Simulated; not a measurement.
Input:

Input:
```yaml
crystal:
  periodic: [false, false, false]
  atoms:
    - {symbol: Si, position_ang: [-0.00000000, -0.00000000, -0.10099473]}
    - {symbol: H, position_ang: [0.00000000, 0.00000000, 1.41392619]}
basis:
  gaussian:
    orbitals: def2-TZVPD
hamiltonian:
  xc: {name: wB97M-V}
total_charge: 1
output: {forces: true}
```

Question: What final total energy does it print?

Answer: -289.68176 Eh (wB97M-V/def2-TZVPD). The basis has 52 functions.
